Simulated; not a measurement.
Reaction (formal exchange of groups at the Si–C bond): `C#C[Si](F)(F)F` + `CS[Si](F)(F)F` → `F[Si](F)(F)S[Si](F)(F)F` + `C#CC`

Computed with an electronic-structure code on PBE0-D4/def2-TZVP structures; ΔE is electronic, products minus reactants. CCSD(T)/CBS adds triple-zeta CCSD(T) − MP2 to the extrapolated MP2 energy (def2 sets, frozen cores). This one scheme is used for every species. Functionals use def2-TZVPP. B3LYP here is the variant with VWN-RPA as its local correlation; programs differ in this. One conformer a species, not always the lowest.

| level | ΔE (kcal/mol) |
| --- | --- |
| B3LYP-D4 | -11.8 |
| CAM-B3LYP-D4 | -11.9 |

What does CCSD(T)/CBS give? (Best estimate.)

The program gave: -10.4 kcal/mol. The listed levels differ from it by -1.4, -1.5 kcal/mol.

Largest T1 diagnostic among the species: 0.013.

Leaving LDA and LC-ωPBE aside and taking each functional with its dispersion term where it has one, the values, not all of them listed here, spread over 3.1 kcal/mol, from PBE0-D4 to B2PLYP. LDA lies −2.5 kcal/mol from PBE without D4. The D4 term adds −1.5 kcal/mol with B3LYP and −0.8 kcal/mol with PBE0; it sums over pairs of atoms, weighted by their polarisabilities, and B3LYP, whose exchange is more repulsive, gets the larger term.

CCSD(T)/CBS has its own doubt, a few kJ/mol and more with outer-core shells, so smaller differences from it don't rank the levels.

Wall times of runs on species here (7 to 9 atoms): LC-wPBE/def2-TZVPP single point (4 runs), 0.75 to 5.5 s each on 3 to 4 threads, plus one NVIDIA H100 GPU for one of the runs; PBE0-D4/def2-TZVP vibrational analysis (4 runs), 21 s to 2.6 min each on 3 to 4 threads, plus one NVIDIA H100 GPU for one of the runs. The processor was Arm Neoverse V1 (where recorded). Some hosts and some GPUs were shared, so the times are rough. The program was a development build.
